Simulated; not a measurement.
Values are calculated unless marked as measured or tabulated.
U+, 91 electrons, occupied as [Rn] 5f3 7s2 (the NIST ground configuration). Code: a radial shooting solver on a logarithmic mesh with Libxc functionals. Model: scalar-relativistic Kohn-Sham, SCAN, spin-unpolarised, spherical densities, finite nucleus; meta-GGA in the generalised Kohn-Sham scheme; Fermi nuclear charge, rms radius 5.8571 fm.

Radial electron density D(r) = 4 pi r^2 rho(r):

r (bohr),D(r) (e/bohr)
0.0031,79.85
0.004269,103.1
0.005833,122.6
0.008032,132.6
0.01097,129.0
0.01511,118.5
0.02081,121.2
0.02843,149.6
0.03915,179.4
0.05349,167.8
0.07366,142.8
0.1006,164.5
0.1386,162.5
0.1893,110.5
0.2607,120.1
0.3562,107.0
0.4905,51.68
0.6701,38.70
0.9229,25.33
1.261,13.48
1.736,7.693
2.372,3.190
3.267,1.218
4.463,0.4890
6.146,0.08588
8.396,0.004411

D(r) has 4 maxima, at r = 0.00856, 0.0424, 0.118, 0.292 bohr, and minima at 0.0173, 0.0748, 0.208 bohr, inside which lie 1.84, 10.85, 30.06 electrons.

Time and hardware: the run behind this needed 0.89 s (wall time) on one thread (processor not recorded).
